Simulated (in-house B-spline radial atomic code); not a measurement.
Checks on a self-consistent run for Lr III (Lr2+), [Xe] 4f14 5d9 5f14 6s2 6p6 7s1 10p1. Method: Dirac-Hartree-Fock, average of configuration, Fermi nucleus of rms radius 5.94651 fm. Calculated with a B-spline radial code for spherical atoms.

| orbital | q | ε (Eh) | <1/r> | <r²> | small-component weight |
| --- | --- | --- | --- | --- | --- |
| 1s1/2 | 2 | -5667.67391 | 152.528 | 0.000187019 | 0.16672 |
| 2s1/2 | 2 | -1116.18361 | 39.695 | 0.00269799 | 0.040277 |
| 2p1/2 | 2 | -1080.21875 | 39.7628 | 0.00180527 | 0.040566 |
| 2p3/2 | 4 | -828.98898 | 25.9994 | 0.00295568 | 0.032467 |
| 3s1/2 | 2 | -296.07909 | 14.2072 | 0.0175705 | 0.014049 |
| 3p1/2 | 2 | -279.50494 | 14.1327 | 0.0155895 | 0.014039 |
| 3p3/2 | 4 | -219.43408 | 10.4853 | 0.0215601 | 0.011667 |
| 3d3/2 | 4 | -193.99353 | 10.3664 | 0.0159874 | 0.011521 |
| 3d5/2 | 6 | -182.80650 | 9.72784 | 0.0175402 | 0.010972 |
| 4s1/2 | 2 | -83.03239 | 6.07322 | 0.0797295 | 0.0052952 |
| 4p1/2 | 2 | -75.22376 | 5.96827 | 0.0784112 | 0.005201 |
| 4p3/2 | 4 | -58.52270 | 4.75414 | 0.102798 | 0.0043426 |
| 4d3/2 | 4 | -46.31665 | 4.57139 | 0.0997121 | 0.004099 |
| 4d5/2 | 6 | -43.39039 | 4.34579 | 0.10711 | 0.0038941 |
| 5s1/2 | 2 | -21.07728 | 2.74247 | 0.324857 | 0.001835 |
| 5p1/2 | 2 | -17.70603 | 2.6312 | 0.344628 | 0.0017311 |
| 5p3/2 | 4 | -13.29553 | 2.17329 | 0.449835 | 0.0014042 |
| 4f5/2 | 6 | -27.33782 | 4.10968 | 0.09503 | 0.0035356 |
| 4f7/2 | 8 | -26.52018 | 4.02535 | 0.0983627 | 0.0034505 |
| 5d3/2 | 3.6 | -8.37339 | 1.95702 | 0.537198 | 0.0011813 |
| 5d5/2 | 5.4 | -7.70680 | 1.86618 | 0.579705 | 0.0011053 |
| 5f5/2 | 6 | -2.01769 | 1.41415 | 1.01687 | 0.0006724 |
| 5f7/2 | 8 | -1.90623 | 1.374 | 1.07813 | 0.00064015 |
| 6s1/2 | 2 | -4.22154 | 1.16118 | 1.5328 | 0.00046827 |
| 6p1/2 | 2 | -3.06565 | 1.05716 | 1.82061 | 0.00039829 |
| 6p3/2 | 4 | -2.25444 | 0.853754 | 2.57819 | 0.00027693 |
| 7s1/2 | 1 | -1.04304 | 0.447091 | 8.85579 | 8.077e-05 |
| 10p1/2 | 0.33333 | -0.13451 | 0.0815554 | 304.127 | 5.8464e-06 |
| 10p3/2 | 0.66667 | -0.12705 | 0.0767036 | 341.432 | 5.3546e-06 |

Electron-electron repulsion V_ee = 13126.5128 hartree.

(1) What total energy follows from the eigenvalues?

(2) Does the Dirac virial theorem hold?

(3) What diamagnetic shielding (Lamb formula) and susceptibility (Langevin formula) do the radii give?

Answers

(1) The eigenvalues count the repulsion twice, so E = Σqε - V_ee = -24572.857 - 13126.513 = -37699.369 hartree; the run printed -37699.369.

(2) For a point nucleus E = -2c²Σq·w, with w the small-component weight. Here Σq·w = 1.0018 and c = 137.0360, so the ratio E/(-2c²Σq·w) is 1.002008; the finite nucleus accounts for the departure from 1.

(3) σ = (α²/3)Σq<1/r> = 975.161/(3·137.036²) = 17310 ppm, and χ = -0.79199×10⁻⁶·Σq<r²> = -302×10⁻⁶ cm³/mol with Σq<r²> = 381.27 bohr². Both are non-relativistic formulas without the paramagnetism of open shells; for so heavy an element the full relativistic shielding is larger by tens of per cent and can be twice as large.

Time and hardware: the run behind this took 3.4 s of wall time on one thread (processor not recorded).
